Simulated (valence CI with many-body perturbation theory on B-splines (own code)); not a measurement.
## E1 transitions of Lv CI

Method: relativistic CI+MBPT: six valence electrons over a frozen Dirac-Fock core [Ne], a basis of 9 s, 9 p, 8 d, 6 f, 3 g, 1 h functions for each j, with the one-electron correlation potential Σ1, the two-electron term Σ2, the three-electron term Σ3, Breit, model QED; selected CI, second order for the rest, scaled by the run's own slope (own B-spline code, finite nucleus).

No measured spectrum was set against this ion. As an estimate, large intervals hold to a few tenths of a per cent, small ones and those within an open d or f shell to about a per cent. Among the levels kept, up to 1800 cm⁻¹ of a level comes from second order outside the variational space, and about a tenth of that is noise between levels of different J, which matters for small intervals. The start configuration was taken from a lighter ion of the sequence.

Lines 51 to 100 of 194 in falling wavelength, among levels below 337.28 Ry, chosen from the strongest by gf and those to the six lowest levels. Wavelengths and rates use the calculated energies. Electric multipoles are in the length gauge with retardation, E1 and E2 with the static RPA response of the core. Weak lines are less certain than strong ones. Lines between different terms over intervals too small for the method are left out, as are lines whose strength nearly cancels. The highest levels of a list are the least certain.

Levels are named by their leading jj configuration (3d3/2^4 stands for four electrons in 3d with j = 3/2), which in mixed levels can hold well under half, so a name can repeat and another be missing. Letters in brackets count levels of one name in rising energy.

```csv
λ vac (nm),Upper,Lower,A (s⁻¹),S (a.u.) with core polarisation,S without
3.093,(3s^2 3p1/2 3p3/2 3d3/2^2) J=2 [a],(3s^2 3p1/2 3p3/2^2 3d3/2) J=3 [a],7.07e+10,5.16e-03,5.21e-03
3.088,(3s^2 3p1/2 3p3/2^2 3d3/2) J=1 [b],(3s^2 3p1/2 3p3/2^3) J=2,1.13e+11,4.94e-03,4.99e-03
3.087,(3s^2 3p1/2 3p3/2 3d3/2^2) J=2 [a],(3s^2 3p1/2 3p3/2^2 3d3/2) J=1 [b],9.89e+09,7.18e-04,7.24e-04
3.083,(3s^2 3p1/2 3p3/2^2 3d3/2) J=3 [a],(3s^2 3p1/2 3p3/2^3) J=2,1.49e+10,1.51e-03,1.53e-03
3.072,(3s 3p1/2^2 3p3/2^2 3d3/2) J=1 [b],(3s^2 3p1/2 3p3/2^2 3d3/2) J=2 [a],5.06e+10,2.17e-03,2.20e-03
3.071,(3s^2 3p1/2 3p3/2^2 3d3/2) J=2 [a],(3s^2 3p1/2 3p3/2^3) J=1,1.05e+10,7.51e-04,7.59e-04
3.068,(3s 3p1/2^2 3p3/2^2 3d3/2) J=1 [a],(3s 3p1/2^2 3p3/2^3) J=2,6.83e+10,2.92e-03,2.95e-03
3.064,(3s 3p1/2^2 3p3/2^2 3d3/2) J=3 [b],(3s^2 3p1/2 3p3/2^2 3d3/2) J=4,1.48e+11,1.47e-02,1.48e-02
3.053,(3s^2 3p1/2^2 3d3/2 3d5/2) J=2,(3s^2 3p1/2^2 3p3/2 3d5/2) J=1,1.61e+10,1.13e-03,1.14e-03
3.048,(3s^2 3p1/2^2 3p3/2 3d3/2) J=1,(3s^2 3p1/2^2 3p3/2^2) J=0,1.96e+10,8.20e-04,8.27e-04
3.045,(3s^2 3p1/2 3p3/2^2 3d3/2) J=0,(3s^2 3p1/2 3p3/2^3) J=1,5.25e+10,7.32e-04,7.38e-04
3.032,(3s^2 3p1/2 3p3/2 3d3/2^2) J=3,(3s^2 3p1/2 3p3/2^2 3d3/2) J=2 [b],2.62e+09,2.52e-04,2.54e-04
3.029,(3s^2 3p1/2^2 3d3/2 3d5/2) J=3,(3s^2 3p1/2^2 3p3/2 3d5/2) J=3,1.05e+10,1.01e-03,1.02e-03
3.008,(3s^2 3p1/2 3p3/2 3d3/2^2) J=2 [a],(3s^2 3p1/2 3p3/2^2 3d3/2) J=2 [a],6.58e+09,4.42e-04,4.46e-04
3.003,(3s 3p1/2^2 3p3/2^2 3d3/2) J=0,(3s^2 3p1/2 3p3/2^2 3d3/2) J=1 [b],2.30e+11,3.08e-03,3.11e-03
2.994,(3s 3p1/2^2 3p3/2^2 3d3/2) J=1 [c],(3s^2 3p1/2 3p3/2^2 3d3/2) J=1 [b],2.35e+10,9.35e-04,9.44e-04
2.987,(3s 3p1/2^2 3p3/2^2 3d3/2) J=3 [a],(3s 3p1/2^2 3p3/2^3) J=2,3.44e+10,3.16e-03,3.19e-03
2.962,(3s^2 3p1/2^2 3d3/2 3d5/2) J=1,(3s^2 3p1/2^2 3p3/2 3d5/2) J=1,1.01e+10,3.91e-04,3.94e-04
2.945,(3s^2 3p1/2 3p3/2 3d3/2^2) J=1 [a],(3s^2 3p1/2 3p3/2^2 3d3/2) J=2 [b],6.59e+09,2.49e-04,2.53e-04
2.944,(3s 3p1/2^2 3p3/2^2 3d3/2) J=1 [c],(3s^2 3p1/2 3p3/2^2 3d3/2) J=0,1.29e+10,4.87e-04,4.91e-04
2.939,(3s 3p1/2^2 3p3/2^2 3d3/2) J=1 [b],(3s^2 3p1/2 3p3/2^2 3d3/2) J=1 [a],2.99e+10,1.12e-03,1.13e-03
2.931,(3s^2 3p1/2 3p3/2 3d3/2^2) J=1 [b],(3s^2 3p1/2 3p3/2^2 3d3/2) J=1 [c],8.80e+09,3.28e-04,3.32e-04
2.918,(3s 3p1/2^2 3p3/2^2 3d3/2) J=2 [b],(3s^2 3p1/2 3p3/2^2 3d3/2) J=3 [a],2.35e+10,1.44e-03,1.46e-03
2.913,(3s 3p1/2^2 3p3/2^2 3d3/2) J=2 [b],(3s^2 3p1/2 3p3/2^2 3d3/2) J=1 [b],1.25e+10,7.64e-04,7.72e-04
2.910,(3s^2 3p1/2^2 3p3/2 3d3/2) J=2,(3s^2 3p1/2^2 3p3/2^2) J=2,2.91e+10,1.77e-03,1.79e-03
2.906,(3s^2 3p1/2 3p3/2 3d3/2^2) J=2 [b],(3s^2 3p1/2 3p3/2^2 3d3/2) J=1 [c],1.15e+10,6.96e-04,7.02e-04
2.904,(3s 3p1/2^2 3p3/2^2 3d3/2) J=2 [c],(3s^2 3p1/2 3p3/2^2 3d3/2) J=2 [b],7.18e+09,4.33e-04,4.39e-04
2.896,(3s^2 3p1/2^2 3d3/2^2) J=2,(3s^2 3p1/2^2 3p3/2 3d3/2) J=1,2.70e+10,1.62e-03,1.63e-03
2.894,(3s^2 3p1/2^2 3d3/2 3d5/2) J=2,(3s^2 3p1/2^2 3p3/2 3d5/2) J=3,2.19e+10,1.31e-03,1.32e-03
2.884,(3s^2 3p1/2^2 3d3/2^2) J=2,(3s^2 3p1/2^2 3p3/2 3d3/2) J=3,2.34e+10,1.39e-03,1.40e-03
2.863,(3s^2 3p1/2^2 3d3/2 3d5/2) J=4,(3s^2 3p1/2^2 3p3/2 3d5/2) J=3,1.12e+10,1.16e-03,1.17e-03
2.839,(3s^2 3p1/2 3p3/2 3d3/2^2) J=1 [b],(3s^2 3p1/2 3p3/2^2 3d3/2) J=2 [c],3.95e+10,1.34e-03,1.35e-03
2.827,(3s^2 3p1/2^2 3d3/2 3d5/2) J=3,(3s^2 3p1/2^2 3p3/2 3d5/2) J=2,1.94e+10,1.51e-03,1.53e-03
2.818,(3s^2 3p1/2 3p3/2 3d3/2^2) J=4,(3s^2 3p1/2 3p3/2^2 3d3/2) J=4,1.26e+10,1.25e-03,1.27e-03
2.816,(3s^2 3p1/2 3p3/2 3d3/2^2) J=2 [b],(3s^2 3p1/2 3p3/2^2 3d3/2) J=2 [c],9.29e+09,5.12e-04,5.17e-04
2.815,(3s^2 3p1/2 3p3/2^2 3d3/2) J=2 [b],(3s^2 3p1/2 3p3/2^3) J=2,1.54e+10,8.45e-04,8.53e-04
2.810,(3s^2 3p1/2^2 3p3/2 3d3/2) J=3,(3s^2 3p1/2^2 3p3/2^2) J=2,1.28e+10,9.83e-04,9.91e-04
2.807,(3s 3p1/2^2 3p3/2^2 3d3/2) J=0,(3s^2 3p1/2 3p3/2^2 3d3/2) J=1 [a],1.75e+10,1.91e-04,1.92e-04
2.799,(3s^2 3p1/2^2 3p3/2 3d3/2) J=1,(3s^2 3p1/2^2 3p3/2^2) J=2,4.53e+10,1.47e-03,1.48e-03
2.786,(3s^2 3p1/2^2 3d3/2^2) J=2,(3s^2 3p1/2^2 3p3/2 3d3/2) J=2,3.39e+10,1.81e-03,1.82e-03
2.768,(3s^2 3p1/2 3p3/2 3d3/2^2) J=4,(3s^2 3p1/2 3p3/2^2 3d3/2) J=3 [a],1.48e+10,1.39e-03,1.40e-03
2.715,(3s^2 3p1/2^2 3d3/2 3d5/2) J=3,(3s^2 3p1/2^2 3p3/2 3d5/2) J=4,1.56e+10,1.08e-03,1.09e-03
2.714,(3s^2 3p1/2 3p3/2 3d3/2^2) J=2 [a],(3s 3p1/2^2 3p3/2^3) J=2,5.45e+09,2.69e-04,2.71e-04
2.704,(3s^2 3p1/2 3p3/2 3d3/2^2) J=3,(3s^2 3p1/2 3p3/2^2 3d3/2) J=2 [a],1.45e+10,9.93e-04,1.00e-03
2.702,(3s^2 3p1/2 3p3/2 3d3/2^2) J=2 [b],(3s^2 3p1/2 3p3/2^2 3d3/2) J=3 [b],3.34e+10,1.63e-03,1.64e-03
2.696,(3s^2 3p1/2 3p3/2 3d3/2^2) J=1 [a],(3s^2 3p1/2 3p3/2^2 3d3/2) J=1 [b],2.75e+10,7.99e-04,8.06e-04
2.665,(3s 3p1/2^2 3p3/2^2 3d3/2) J=2 [c],(3s^2 3p1/2 3p3/2^2 3d3/2) J=3 [a],2.90e+10,1.36e-03,1.37e-03
2.647,(3s 3p1/2^2 3p3/2^2 3d3/2) J=3 [b],(3s 3p1/2^2 3p3/2^3) J=2,5.22e+09,3.34e-04,3.38e-04
2.638,(3s^2 3p1/2^2 3d3/2 3d5/2) J=1,(3s^2 3p1/2^2 3p3/2 3d5/2) J=2,3.64e+10,9.90e-04,9.98e-04
2.635,(3s^2 3p1/2 3p3/2 3d3/2^2) J=1 [a],(3s^2 3p1/2 3p3/2^2 3d3/2) J=2 [a],3.40e+10,9.21e-04,9.30e-04
```

The run behind this needed 7.2 min (wall time) on one thread of Intel Xeon at 2.3 GHz. The host was shared, so the time is rough.
